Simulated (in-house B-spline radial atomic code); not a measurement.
Configurations of Hs3+, with energies counted from [Rn] 5f14 (6d3/2)4 7s1. Method: Dirac-Hartree-Fock, average of each configuration as written, Fermi nucleus of rms radius 5.96664 fm. Calculated with a radial B-spline atomic code at the basis-set limit. Energies include first-order Breit, QED and recoil terms.

Occupations are held fixed; configurations that lie above the ionisation limit could autoionise.

```csv
configuration,E - E(ref) (eV),highest orbital,its <r> (bohr)
[Rn] 5f14 (6d3/2)4 (6d5/2)1,0.50101,6d5/2,1.884
[Rn] 5f14 (6d3/2)2 (6d5/2)2 7s1,4.6893,7s1/2,2.433
[Rn] 5f14 (6d3/2)1 (6d5/2)3 (8p1/2)1,28.165,8p1/2,5.474
[Rn] (5f5/2)5 (5f7/2)8 (6d3/2)4 7s1 (8f7/2)1,78.117,8f7/2,11.48
[Xe] 4f14 5d10 5f14 6s2 (6p1/2)1 (6p3/2)4 (6d3/2)4 7s1 (11p3/2)1,109.26,11p3/2,18.58
```

Order these further configurations by energy, lowest first.
A. [Xe] 4f14 5d10 5f14 6s2 (6p1/2)2 (6p3/2)3 (6d3/2)1 (6d5/2)3 7s2
B. [Rn] 5f14 (6d3/2)1 (6d5/2)3 7s1
C. [Rn] 5f14 (6d3/2)4 (10p1/2)1
D. [Rn] 5f14 (6d5/2)4 (10f5/2)1
E. [Rn] (5f5/2)6 (5f7/2)7 (6d3/2)2 (6d5/2)2 7s1 (11g7/2)1

B (6.6558 eV), C (29.418 eV), D (41.169 eV), A (50.097 eV), E (83.364 eV).

Run times: 11 timed runs behind this needed 1.8 to 6.7 s of wall time each (median 2 s), on one thread (processor not recorded).
